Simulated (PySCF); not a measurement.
NICS in rings of unrelated molecules.

NICS = −σ at a ghost point: NICS(0) at the centroid of the ring atoms, NICS(1) 1 Å to either side along the normal of their mean plane, zz for the tensor component along that normal. Level: GIAO PBE0/pcSseg-1 (PySCF, non-relativistic, gas phase) on the GFN2-xTB geometries, one conformer each. Atom numbers follow the mapped SMILES.

Problem. Order these rings by mean NICS(1)zz, lowest (most negative) first (ppm).
A. ring C6–C7–C8–C9–O10 in `[CH3:1][CH2:2][P@@:3]([CH3:4])(=[O:5])[c:6]1[cH:7][cH:8][cH:9][o:10]1`
B. ring C2–C3–C4–C5–C6–O11 in `[CH3:1][c:2]1[cH:3][cH:4][cH:5][c:6]([C:7]([F:8])([F:9])[F:10])[o+:11]1` (charge +1)
C. ring C3–C4–P5–C6–P7–C8 in `[O:1]=[CH:2][c:3]1[cH:4][p:5][cH:6][p:7][cH:8]1`
D. ring C3–C4–N6–N7–N8 in `[N:1]#[C:2][c:3]1[c:4]([Cl:5])[n:6][n:7][n:8]1[SiH3:9]`
E. ring C2–O3–C4–C5–C6 in `[O:1]=[C:2]1[O:3][CH2:4][CH:5]=[C:6]1[SiH:7]([F:8])[F:9]`
F. ring C3–C4–C5–Si6 in `[CH:1]#[C:2][C@@H:3]1[CH2:4][CH2:5][Si@H:6]1[CH:7]=[CH2:8]`
G. ring C3–C4–O5–C6–C7–C11 in `[F:1][CH2:2][C@@H:3]1[CH2:4][O:5][CH2:6][C@H:7]([CH:8]([F:9])[F:10])[CH2:11]1`

Solution. D (-30.4), A (-26.9), C (-24.9), B (-22.1), E (-8.3), G (2.1), F (4.8).

```csv
SMILES,ring,NICS(0),NICS(1),NICS(1)zz,HOMA,rms pucker (Å),ring atoms with four or more neighbours
N#Cc1c(Cl)nnn1[SiH3],5-membered ring with 3 N; formal bonds all aromatic,-12.8,-12.7,-30.4,0.94,0.00,0
CC[P@@](C)(=O)c1ccco1,5-membered ring with O; formal bonds all aromatic,-11.9,-10.7,-26.9,0.49,0.00,0
O=Cc1cpcpc1,6-membered ring with 2 P; formal bonds all aromatic,-6.2,-10.1,-24.9,0.91,0.00,0
Cc1cccc(C(F)(F)F)[o+]1,6-membered ring with O; formal bonds all aromatic,-6.1,-9.6,-22.1,0.82,0.00,0
O=C1OCC=C1[SiH](F)F,"5-membered ring with O; formal bonds 1 double, 4 single",-4.5,-4.8,-8.3,–,0.00,1
FC[C@@H]1COC[C@H](C(F)F)C1,6-membered ring with O; formal bonds all single,-3.0,-2.4,2.1,–,0.24,5
C#C[C@@H]1CC[Si@H]1C=C,4-membered ring with Si; formal bonds all single,0.6,-0.6,4.8,–,0.09,4
```

NICS(0) gives the same order. The isotropic NICS(1) gives the same order. Over the 4 rings with a HOMA value its correlation coefficient with NICS(1)zz is -0.06. HOMA uses Krygowski's 1993 parameters; it is left out where a ring has a four-coordinate atom, a triple bond, no multiple bond or a kind of bond without parameters. NICS(1) and NICS(1)zz are means over the two faces.

Run times: 7 timed runs behind this (PBE0/pcSseg-1 NMR shielding; inputs of 12 to 22 atoms) took 20 s to 2.2 min of wall time each (median 40 s), on one thread of Arm Neoverse V1 (where recorded). Some machines were shared with other jobs.
